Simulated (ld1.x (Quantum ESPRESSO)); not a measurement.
## Cutoff test, F, PAW

F, PAW, made with ld1.x (Quantum ESPRESSO) 7.5 (Wu–Cohen, non-relativistic). Core [He], reference 2s2 2p5. Waves: 2s (bound): rcut 0.65, rcutus 0.80 bohr; 2s channel at -0.3 Ry: rcut 0.65, rcutus 0.80 bohr; 2p (bound): rcut 1.25, rcutus 1.30 bohr; 2p channel at -0.15 Ry: rcut 1.25, rcutus 1.30 bohr. Local part: all-electron potential smoothed inside 0.65 bohr (lloc = -2). Core correction: Bessel-smoothed model core, default radius (core density twice the valence density). Augmentation charge: PSQ, inside the norm-conserving radii.

The pseudo-atom Hamiltonian at the reference potential is diagonalised in spherical Bessel functions j_l(qr) that vanish at 20 bohr, with q² up to the cutoff. All-electron valence levels (Ry): 2s -2.1803, 2p -0.8157.

Task: How do the lowest levels (Ry) of each channel move with the cutoff, and are there ghosts?

Result:

```tsv
cutoff (Ry)	s #1	s #2	p #1	d #1	f #1	Σ f·Δε (mRy)
8	-1.9734	-0.0027	-0.0472	0.0803	0.1209	4256.3
15	-2.1498	-0.0063	-0.3766	0.0803	0.1209	2256.4
21	-2.1770	-0.0069	-0.6022	0.0803	0.1209	1074.2
35	-2.1794	-0.0069	-0.8054	0.0803	0.1209	53.1
45	-2.1797	-0.0069	-0.8149	0.0803	0.1209	5.1
60	-2.1800	-0.0069	-0.8153	0.0803	0.1209	2.6
80	-2.1800	-0.0069	-0.8156	0.0803	0.1209	1.1
110	-2.1802	-0.0069	-0.8157	0.0803	0.1209	0.4
400	-2.1803	-0.0069	-0.8157	0.0803	0.1209	0.0
```

Result: no extra level below or beside the all-electron valence levels (s, p, d, f tested); 10 mRy is reached at 45 Ry and 1 mRy at 90 Ry.

Time and hardware: the calculation behind this took 0.85 s of wall time on one thread (processor not recorded).
